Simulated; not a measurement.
The gradient vanishes at this geometry of C2H7FSi2.

```xyz
12

Si    -2.0865    -0.1837     0.1314
F      0.4402     1.1864     1.5887
C      2.6753     0.3615     0.0091
Si     1.0233     0.3785     0.3417
C     -0.3584    -0.4494    -0.5661
H     -2.4264     1.2611     0.1242
H     -2.1654    -0.7040     1.5193
H     -3.0666    -0.9142    -0.7143
H      3.0488    -0.1937    -0.8431
H      3.4090     0.8847     0.6086
H     -0.1520    -1.5246    -0.5949
H     -0.3411    -0.1024    -1.6047
```
Charge 0, spin multiplicity 1.

**Question.** Is this stationary point a minimum or a saddle point for PBE0/def2-TZVP, restricted? Give the evidence from the Hessian.

**Answer.** First-order saddle, 51i cm⁻¹. Vibrational wavenumbers (cm⁻¹): 51i, 109, 144, 221, 223, 314, 466, 541, 549, 650, 663, 726, 751, 760, 891, 942, 945, 953, 999, 1042, 1091, 1366, 1390, 2228, 2240, 2245, 3061, 3112, 3174, 3270. The lowest imaginary mode moves mainly H11, H12, H6, H7, H10. Stepping along it and relaxing lowers the energy by 1.23 kcal/mol: the bonds are kept (that point against this one: another conformation, C–Si–C–Si torsions 104° against 180°), and the point group is then C1 (minimum). Another start of this set ends 38.8 kcal/mol lower than the final point (the ring isomer 1-fluoro-1,3-disilacyclobutane; bonds 4 C–H, 4 C–Si, 1 F–Si, 3 H–Si; Cs).
